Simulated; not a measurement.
Reactions of `O[SiH](O)[SiH2]Cl`.

Computed with an electronic-structure code on PBE0-D4/def2-TZVP structures; ΔE is electronic, products minus reactants. CCSD(T)/CBS is the MP2 limit (def2-TZVPP, def2-QZVPP) plus CCSD(T) − MP2 in def2-TZVPP, frozen cores. This one scheme is used for every species, atoms too. No spin–orbit coupling; open shells (•) take unrestricted orbitals. Spin–orbit coupling would lower the free atoms: a little for Cl, O, Si. For Ge outer-core shells are correlated without core-valence functions, so the limit isn't a true one: a few kJ/mol of doubt a bond, and 10 to 20 or more in all where bonds break to atoms. Scalar relativity is left out up to krypton. One conformer a species, not always the lowest.

| reaction | MP2/CBS(def2) (eV) | CCSD(T)/CBS(def2) (eV) |
| --- | --- | --- |
| `O[SiH](O)[SiH2]Cl` + `BN[SiH2][SiH3]` → `BN([SiH2][SiH3])[SiH2]Cl` + `O[SiH2]O` | -0.87 | -0.77 |
| `O[SiH](O)[SiH2]Cl` + `FB1CC1Cl` → `O[SiH](F)[SiH2]Cl` + `OB1CC1Cl` | -0.57 | -0.56 |
| `O[SiH](O)[SiH2]Cl` → `O[SiH2]O[SiH2]Cl` | -1.50 | -1.42 |
| `O[SiH](O)[SiH2]Cl` + `N[Si](O)(O)F` → `O[Si](O)(F)N[SiH2]Cl` + `O[SiH2]O` | -0.97 | -0.89 |
| `O[SiH](O)[SiH2]Cl` → `O[Si]O` + `[SiH3]Cl` | 1.28 | 1.20 |
| `O[SiH](O)[SiH2]Cl` + `[NH2][GeH2][OH]` → `[OH][GeH2][NH][SiH](O)O` + `[SiH3]Cl` | -1.29 | -1.23 |
| `O[SiH](O)[SiH2]Cl` → Cl• + 5 H• + 2 O• + 2 Si• | 36.84 | 36.12 |
| `O[SiH](O)[SiH2]Cl` → `O[SiH2]O` + `[SiH]Cl` | 1.99 | 1.86 |
| `O[SiH](O)[SiH2]Cl` + CH₄ → `C[SiH2][SiH](O)O` + HCl | 1.10 | 1.05 |
| `O[SiH](O)[SiH2]Cl` + `O[SiH2][SiH2]CCl` → `O[SiH2][SiH2][SiH2]Cl` + `O[SiH](O)CCl` | -0.34 | -0.35 |

Largest T1 diagnostic: 0.015, for `O[Si]O`.

Wall times of runs on species here (2 to 15 atoms): PBE0-D4/def2-TZVPP single point (21 runs), 0.2 to 12 s each on 2 to 4 threads, plus one NVIDIA H100 GPU for 4 of the runs; PBE0-D4/def2-TZVP vibrational analysis (14 runs), 1.5 s to 3.3 min each on 2 to 4 threads. They ran on various AMD EPYC, Arm Neoverse and Intel Xeon processors (where recorded). Some hosts and some GPUs were shared, so the times are rough. The program was a development build.
